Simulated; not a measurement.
Relaxation of CH₃AlCl₂⁺, that is AlCl2Me with one electron fewer with UKS PBE0-D4/def2-SVP.

```sh
$ dft run in.yaml --threads 4 --pin off --events-out ev --progress --plain --max-ram 3916MiB
```

```yaml
crystal:
  periodic: [false, false, false]
  atoms:
    - {symbol: Al, position_ang: [0.473868, 0.828809, 0.006559]}
    - {symbol: Cl, position_ang: [2.571829, 0.898576, 0.027930]}
    - {symbol: Cl, position_ang: [-0.512409, 2.681034, -0.046199]}
    - {symbol: C, position_ang: [-0.488906, -0.844950, 0.013410]}
    - {symbol: H, position_ang: [-0.576095, -1.228531, -1.017025]}
    - {symbol: H, position_ang: [-1.507896, -0.725704, 0.411566]}
    - {symbol: H, position_ang: [0.039618, -1.609225, 0.603759]}
basis:
  gaussian: {orbitals: def2-SVP}
total_charge: 1
magnetization: {spin_polarized: true, initial_magnetization: 1}
hamiltonian: {xc: pbe0, dispersion: d4}
scf: {omitted_lower_state_checks: [starts]}
output: {orbitals: {seedname: orbitals}}
relax: {f_tol: 0.02, max_steps: 100}
```

Run time 11 s (4 threads of Arm Neoverse V2 on a shared host).

Positions (Å) and forces (eV/Å) at steps 1, 2, 3, 4, 5, 6, 7 of 7:

```xyz
7
step=1 energy=-32698.2474 eV
Al    0.474    0.829    0.007    0.996    1.718   -0.039
Cl    2.572    0.899    0.028   -0.263   -0.373    0.005
Cl   -0.512    2.681   -0.046   -0.192   -0.416    0.007
C    -0.489   -0.845    0.013   -1.382   -2.424   -0.027
H    -0.576   -1.229   -1.017    0.331    0.510   -0.371
H    -1.508   -0.726    0.412    0.007    0.632    0.178
H     0.040   -1.609    0.604    0.504    0.354    0.247
7
step=2 energy=-32698.5726 eV
Al    0.491    0.857    0.004    1.069    1.824   -0.049
Cl    2.581    0.723    0.029   -0.678   -0.162   -0.004
Cl   -0.668    2.601   -0.049    0.194   -0.666    0.017
C    -0.493   -0.853    0.013   -1.141   -1.981   -0.002
H    -0.523   -1.144   -1.060    0.191    0.364    0.125
H    -1.496   -0.635    0.431    0.261    0.261   -0.034
H     0.109   -1.549    0.631    0.104    0.360   -0.053
7
step=3 energy=-32698.7711 eV
Al    0.588    1.018    0.011   -0.580   -0.711    0.008
Cl    2.497    0.543    0.012    1.699   -0.404    0.018
Cl   -0.780    2.436   -0.062   -1.090    1.153   -0.043
C    -0.530   -0.912    0.026    0.271    0.274   -0.485
H    -0.450   -1.019   -1.061   -0.010   -0.056   -0.209
H    -1.468   -0.577    0.435   -0.699    0.176    0.297
H     0.143   -1.488    0.640    0.409   -0.431    0.414
7
step=4 energy=-32698.8435 eV
Al    0.603    1.041   -0.020    0.097    0.125    0.052
Cl    2.629    0.639    0.036   -0.633    0.031   -0.030
Cl   -0.763    2.590   -0.051    0.328   -0.510   -0.006
C    -0.559   -0.961    0.019    0.077    0.087   -0.139
H    -0.510   -1.114   -1.083    0.008    0.098    0.386
H    -1.524   -0.634    0.449    0.261   -0.028   -0.106
H     0.124   -1.562    0.650   -0.138    0.198   -0.157
7
step=5 energy=-32698.8852 eV
Al    0.580    1.002    0.072   -0.006   -0.012   -0.193
Cl    2.562    0.559   -0.002    0.104   -0.043    0.073
Cl   -0.795    2.490   -0.105   -0.089    0.063    0.067
C    -0.529   -0.907    0.020   -0.055   -0.042    0.118
H    -0.470   -1.018   -1.073    0.023    0.021   -0.029
H    -1.491   -0.605    0.452   -0.021    0.026   -0.021
H     0.144   -1.520    0.635    0.044   -0.013   -0.015
7
step=6 energy=-32698.8949 eV
Al    0.585    1.006   -0.002    0.009    0.007   -0.009
Cl    2.567    0.525    0.032   -0.068    0.037    0.000
Cl   -0.829    2.476   -0.070    0.064   -0.038    0.005
C    -0.531   -0.910    0.020    0.049    0.110    0.094
H    -0.468   -1.018   -1.075   -0.023   -0.042    0.015
H    -1.485   -0.581    0.455    0.030   -0.063   -0.046
H     0.162   -1.498    0.640   -0.061   -0.011   -0.058
7
step=7 energy=-32698.8969 eV
Al    0.587    1.008   -0.005   -0.009   -0.016    0.003
Cl    2.568    0.541    0.031    0.012    0.001   -0.002
Cl   -0.815    2.484   -0.068   -0.004    0.010   -0.002
C    -0.529   -0.904    0.023   -0.009   -0.020   -0.014
H    -0.472   -1.027   -1.071    0.004    0.012    0.007
H    -1.491   -0.594    0.451    0.005    0.004    0.003
H     0.153   -1.507    0.638    0.002    0.008    0.004
```
